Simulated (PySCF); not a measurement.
Isomers C10H8O2:

A. methyl phenylpropiolate
B. `c1(C#C)ccccc1C(=O)OC`
C. `InChI=1S/C10H8O2/c1-2-7-4-3-5-8-9(7)6-12-10(8)11/h2-5H,1,6H2`

Spectrum 1. ¹H NMR (500 MHz, computed): δ 8.50 (d, 1H), 7.96 (d, 1H), 7.73 (m, 1H), 7.69 (m, 1H), 4.22 (s, 3H), 3.27 (s, 1H). ¹³C{¹H} NMR (computed): δ 173.8 (C), 141.3 (CH), 138.4 (C), 138.4 (CH), 137.6 (CH), 133.5 (CH), 127.9 (C), 95.2 (CH), 88.3 (C), 51.8 (CH3).

Spectrum 2. ¹H NMR (500 MHz, computed): δ 8.04 (d, 2H), 7.75 (m, 1H), 7.72 (m, 2H), 3.96 (s, 3H). ¹³C{¹H} NMR (computed): δ 161.4 (C), 142.0 (CH), 136.7 (CH), 134.2 (CH), 124.8 (C), 93.1 (C), 91.2 (C), 53.7 (CH3).

Spectrum 3. ¹H NMR (500 MHz, computed): δ 8.21 (d, 1H), 8.18 (d, 1H), 7.84 (m, 1H), 6.85 (m, 1H), 6.39 (m, 1H), 5.83 (m, 1H), 5.43 (s, 2H). ¹³C{¹H} NMR (computed): δ 174.6 (C), 151.4 (C), 138.5 (CH), 136.8 (C), 134.3 (CH), 133.8 (C), 132.7 (CH), 132.5 (CH), 123.2 (CH2), 70.4 (CH2).

Method: PBE0/pcSseg-1 with gauge-including orbitals, coordinates at the GFN2-xTB level, in PySCF 2.14.0 with density-fitted response routines (isolated molecule, one computed conformer, equivalent nuclei averaged, non-relativistic).

Scale: ¹H, ¹³C against TMS (reference shieldings calculated alike). Where no couplings were computed, multiplicities follow the n + 1 count of equivalent neighbours, and m marks all less simple cases (inequivalent or close neighbours, rings, F or P nearby). Shifts are as computed. Against solution values, carbons near 30 ppm lie about +3 ppm off and those near 130 ppm about +5 ppm. Of 1211 compounds with measured shifts, 218 miss one by over three times the rms of a fit or turn the order of signals round; such compounds aren't used in these exercises.

Question: Which spectrum belongs to which compound?

Answer: 1–B, 2–A, 3–C.

- Spectrum 1 (B): 10 ¹³C signals; δC 173.8 is an ester carbonyl carbon; δC 138.4 is an aromatic CH.
- Spectrum 2 (A): 8 ¹³C signals; δC 161.4 is an ester carbonyl carbon; δC 136.7 is an aromatic CH.
- Spectrum 3 (C): 10 ¹³C signals; δC 174.6 is an ester carbonyl carbon; δC 138.5 is an alkene CH.

Timing: 3 timed runs behind this (PBE0/pcSseg-1 NMR shielding; inputs of 20 atoms) took 46 s to 3.1 min of wall time each, on one thread of Arm Neoverse V1 (where recorded). Some hosts were shared with other jobs.
